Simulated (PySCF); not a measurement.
Members of one series of related molecules.

All values: wB97X-D/def2-SVPD (PySCF) at PBE0-D3(BJ)/def2-SVP geometries, gas phase, one conformer each. Core orbitals are frozen in the response; Δα² is half the sum of the squared differences of the principal polarisabilities. The calculation is non-relativistic, for arsenic too.

(1) Rank by dipole moment, highest first.
A. `[CH3:1][O:2][B:3]([CH2:4][AsH2:5])[O:6][CH3:7]` with C1–O2–B3–C4 179°, O2–B3–C4–As5 -1°, B3–C4–As5–H 162° and 70°, O2–B3–O6–C7 179°
B. `[CH3:1]/[N:2]=[CH:3]\[CH2:4][AsH2:5]` with N2–C3–C4–As5 94°, C3–C4–As5–H 44° and -48°
C. `[SiH3:1][CH2:2][CH2:3][AsH2:4]` with Si1–C2–C3–As4 179°, C2–C3–As4–H 73° and 166°
D. `[CH3:1][C:2](=[S:3])[CH2:4][AsH2:5]` with C1–C2–C4–As5 90°, C2–C4–As5–H 49° and -44°

(2) Rank by polarisability anisotropy Δα, lowest first.
A. `[CH3:1][O:2][B:3]([CH2:4][AsH2:5])[O:6][CH3:7]` with C1–O2–B3–C4 179°, O2–B3–C4–As5 -1°, B3–C4–As5–H 162° and 70°, O2–B3–O6–C7 179°
B. `[CH3:1][C:2](=[S:3])[CH2:4][AsH2:5]` with C1–C2–C4–As5 90°, C2–C4–As5–H 49° and -44°
C. `[CH3:1][O:2][C:3](=[O:4])[CH2:5][AsH2:6]` with C1–O2–C3–O4 0°, O2–C3–C5–As6 169°, C3–C5–As6–H 168° and 76°
D. `[AsH2:1][CH2:2][c:3]1[cH:4][cH:5][n:6][cH:7][cH:8]1` with H–As1–C2–C3 45° and -47°, As1–C2–C3–C4 91°

(3) Rank by HOMO–LUMO gap, lowest first.
A. `COC(=O)C[AsH2]`
B. `COB(C[AsH2])OC`
C. `CC(=S)C[AsH2]`
D. `[SiH3]CC[AsH2]`
E. `[AsH2]C/C=N\C`
F. `c1nccc(C[AsH2])c1`

Results:

(1) D (2.85 D), A (2.41 D), B (1.59 D), C (0.39 D).

(2) A (3.89 Å³), C (4.30 Å³), B (5.22 Å³), D (7.12 Å³).

(3) C (7.78 eV), F (9.65 eV), E (10.03 eV), B (10.38 eV), D (10.65 eV), A (11.02 eV).

All values together:

```json
{"SMILES": "COC(=O)C[AsH2]", "formula": "C3H7AsO2", "μ (D)": "2.36", "HOMO (eV)": "-9.23", "LUMO (eV)": "1.79", "α (Å³)": "11.24", "Δα (Å³)": "4.30", "electrons": "74", "α per electron (Å³)": "0.152", "ΔSCF removal energy (eV)": "9.74"}
{"SMILES": "CC(=S)C[AsH2]", "formula": "C3H7AsS", "μ (D)": "2.85", "HOMO (eV)": "-8.18", "LUMO (eV)": "-0.40", "α (Å³)": "13.72", "Δα (Å³)": "5.22", "electrons": "74", "α per electron (Å³)": "0.185", "ΔSCF removal energy (eV)": "8.39"}
{"SMILES": "COB(C[AsH2])OC", "formula": "C3H10AsBO2", "μ (D)": "2.41", "HOMO (eV)": "-8.75", "LUMO (eV)": "1.63", "α (Å³)": "13.53", "Δα (Å³)": "3.89", "electrons": "82", "α per electron (Å³)": "0.165", "ΔSCF removal energy (eV)": "9.19"}
{"SMILES": "[SiH3]CC[AsH2]", "formula": "C2H9AsSi", "μ (D)": "0.39", "HOMO (eV)": "-9.01", "LUMO (eV)": "1.64", "α (Å³)": "13.04", "Δα (Å³)": "5.01", "electrons": "68", "α per electron (Å³)": "0.192", "ΔSCF removal energy (eV)": "9.36"}
{"SMILES": "[AsH2]Cc1ccncc1", "formula": "C6H8AsN", "μ (D)": "2.27", "HOMO (eV)": "-8.93", "LUMO (eV)": "0.72", "α (Å³)": "15.99", "Δα (Å³)": "7.12", "electrons": "84", "α per electron (Å³)": "0.190", "ΔSCF removal energy (eV)": "9.07"}
{"SMILES": "C/N=C\\C[AsH2]", "formula": "C3H8AsN", "μ (D)": "1.59", "HOMO (eV)": "-8.72", "LUMO (eV)": "1.31", "α (Å³)": "11.66", "Δα (Å³)": "4.13", "electrons": "66", "α per electron (Å³)": "0.177", "ΔSCF removal energy (eV)": "8.93"}
```

Conformers: `[CH3:1][O:2][C:3](=[O:4])[CH2:5][AsH2:6]` with C1–O2–C3–O4 0°, O2–C3–C5–As6 169°, C3–C5–As6–H 168° and 76°; `[CH3:1][C:2](=[S:3])[CH2:4][AsH2:5]` with C1–C2–C4–As5 90°, C2–C4–As5–H 49° and -44°; `[CH3:1][O:2][B:3]([CH2:4][AsH2:5])[O:6][CH3:7]` with C1–O2–B3–C4 179°, O2–B3–C4–As5 -1°, B3–C4–As5–H 162° and 70°, O2–B3–O6–C7 179°; `[SiH3:1][CH2:2][CH2:3][AsH2:4]` with Si1–C2–C3–As4 179°, C2–C3–As4–H 73° and 166°; `[AsH2:1][CH2:2][c:3]1[cH:4][cH:5][n:6][cH:7][cH:8]1` with H–As1–C2–C3 45° and -47°, As1–C2–C3–C4 91°; `[CH3:1]/[N:2]=[CH:3]\[CH2:4][AsH2:5]` with N2–C3–C4–As5 94°, C3–C4–As5–H 44° and -48°.

**Question.** By how much does the ΔSCF value exceed −ε(HOMO) over the species that have both?

**Answer.** By 0.14 to 0.51 eV, 0.31 eV on average, over 6 species.

Run times: 6 timed runs behind this (TDDFT wB97X-D/def2-SVPD; inputs of 12 to 17 atoms) took 62 s to 10 min of wall time each (median 1.8 min), on one thread of various Arm Neoverse processors. The hosts were shared with other jobs, which can slow a run.
